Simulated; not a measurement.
## Strength of the C–C bond: C3H8ClGa → Ga(CH2)(CH3)Cl + CH3

Gas-phase species: C3H8ClGa `C[CH2][Ga]([CH3])[Cl]`, singlet; Ga(CH2)(CH3)Cl, doublet; CH3 (methyl radical) `[CH3]`, doublet. 

Shapes, held fixed at every level: PBE0-D4/def2-TZVP. Flexible molecules stand in one conformer, not always the lowest. Programs: an electronic-structure code. The zero-point and thermal change to 298 K, harmonic and unscaled (PBE0-D4/def2-TZVP), is -25.1 kJ/mol.

```json
{"level": "MP2/def2-SVP", "kind": "perturbation theory", "ΔH(298 K) (kJ/mol)": "+363.6", "less CCSD(T)/def2-TZVPP": "+18.5"}
{"level": "MP2/def2-TZVPP", "kind": "perturbation theory", "ΔH(298 K) (kJ/mol)": "+365.9", "less CCSD(T)/def2-TZVPP": "+20.8"}
{"level": "HF/def2-TZVPP", "kind": "Hartree–Fock", "ΔH(298 K) (kJ/mol)": "+211.5", "less CCSD(T)/def2-TZVPP": "-133.6"}
{"level": "PBE-D4/def2-TZVPP", "kind": "GGA", "ΔH(298 K) (kJ/mol)": "+357.5", "less CCSD(T)/def2-TZVPP": "+12.4"}
{"level": "B3LYP-D4/def2-TZVPP", "kind": "global hybrid", "ΔH(298 K) (kJ/mol)": "+336.7", "less CCSD(T)/def2-TZVPP": "-8.4"}
{"level": "r2SCAN0-D4/def2-TZVPP", "kind": "global hybrid", "ΔH(298 K) (kJ/mol)": "+319.3", "less CCSD(T)/def2-TZVPP": "-25.8"}
{"level": "wB97M-V/def2-TZVPP", "kind": "range-separated hybrid", "ΔH(298 K) (kJ/mol)": "+356.4", "less CCSD(T)/def2-TZVPP": "+11.3"}
{"level": "CCSD(T)/def2-TZVPP", "kind": "coupled cluster or CI", "ΔH(298 K) (kJ/mol)": "+345.1", "less CCSD(T)/def2-TZVPP": "0.0"}
```

The highest level, CCSD(T)/def2-TZVPP, gives ΔH(298 K) = +345.1 kJ/mol; the levels span +211.5 to +365.9. The column of differences is taken from that level and isn't an error. Hartree–Fock misses the correlation of the pair that is broken and comes out low. No measured value is set beside it here. Open shells run unrestricted. Relativity is left out for Ga. Outer-core shells of Ga are correlated, in sets that cover them unevenly.

Timing: 21 timed runs behind this (inputs of 4 to 13 atoms) took 0.4 s to 2.9 min of wall time each (median 7 s), on 2 to 4 threads of AMD EPYC 7R13 or Intel Xeon 6975P-C (where recorded), plus one NVIDIA H100 GPU for 7 of the runs. For example: PBE-D4/def2-TZVPP single point (3 runs), 0.45 to 8 s each on 2 to 4 threads, plus one NVIDIA H100 GPU for one of the runs; PBE0-D4/def2-TZVP vibrational analysis (3 runs), 3.1 s to 2.8 min each on 2 to 4 threads, plus one NVIDIA H100 GPU for one of the runs. This isn't a like-for-like benchmark. Some hosts and some GPUs were shared, and the program was a development build.
